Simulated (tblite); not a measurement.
Compound: C7H13 (doublet state).
Bonds: C1–C2, C2–C3, C3–C4, C3–C5, C5–C6, C6–C7, C5–C7. Hydrogens: H8, H9, H10 on C1; H11, H12 on C2; H13, H14, H15 on C4; H16 on C5; H17, H18 on C6; H19, H20 on C7.

Computed geometry: GFN2-xTB, gas phase. This method treats the open shell by occupation alone, without spin polarisation.

(1) Give the optimised bond lengths and angles.

Results:

(1) 
```tsv
bond	length (Å)
C1–C2	1.539
C2–C3	1.491
C3–C4	1.487
C3–C5	1.449
C5–C6, C5–C7	1.521
C6–C7	1.491
C1–H8, C1–H9, C1–H10	1.087
C2–H11, C2–H12	1.093
C4–H13, C4–H14, C4–H15	1.092
C5–H16	1.085
C6–H17, C7–H20	1.080
C6–H18, C7–H19	1.079
```

Bonds in one row agree within 0.01 Å and their mean is given. A selection of angles:
```tsv
angle	degrees
C2–C1–H8	110.2
H8–C1–H9	108.5
H8–C1–H10	108.7
C1–C2–C3	112.2
C1–C2–H11	108.4
C3–C2–H11	109.9
H11–C2–H12	108.1
C2–C3–C4	118.1
C2–C3–C5	118.9
C4–C3–C5	122.7
C3–C4–H13	110.7
H13–C4–H14	108.2
C3–C5–C6	122.8
C3–C5–H16	113.1
C6–C5–C7	58.7
C6–C5–H16	114.6
C5–C6–C7	60.6
C5–C6–H17	117.6
C5–C6–H18	117.8
C7–C6–H17	118.6
C7–C6–H18	118.5
H17–C6–H18	113.9
```

Torsions: C1–C2–C3–C4 -91° (anticlinal); C2–C3–C5–C6 -138° (anticlinal); C3–C5–C6–C7 -111° (anticlinal); C3–C5–C7–C6 111° (anticlinal). The mirror-image conformer, all signs reversed, is as good.

The 7 C–C bonds span 1.449 Å (C3–C5, drawn single) to 1.539 Å (C1–C2, drawn single), a spread of 0.090 Å. Of the pairs four or more bonds apart, H14···H19 is among the closest relative to their van der Waals radii: 2.28 Å, 95 % of the sum of Bondi's values. The 3-membered ring C5–C6–C7 has internal angles of 58.7° to 60.8°. C3 (carbon bonded to 3 C) is planar (angles 122.7°, 118.9° and 118.1°, sum 359.7°, 0.05 Å off the plane of its three neighbours).

Point group: C1 (no symmetry element, even within 0.4 Å). Its lowest GFN2-xTB frequency is 19i cm⁻¹, too small to tell a flat minimum from a shallow saddle. 3 starts were optimised and ended at 0.00, 0.18 and 0.31 kcal/mol (GFN2-xTB); the lowest of these is shown.

Wall-clock times with 20 atoms in the input: GFN2-xTB harmonic vibrations run, 0.48 s; GFN2-xTB geometry optimisation, 0.75 s. They ran on one thread of Arm Neoverse V2. The times give a sense of scale, and aren't a controlled comparison. The hosts were shared with other jobs.
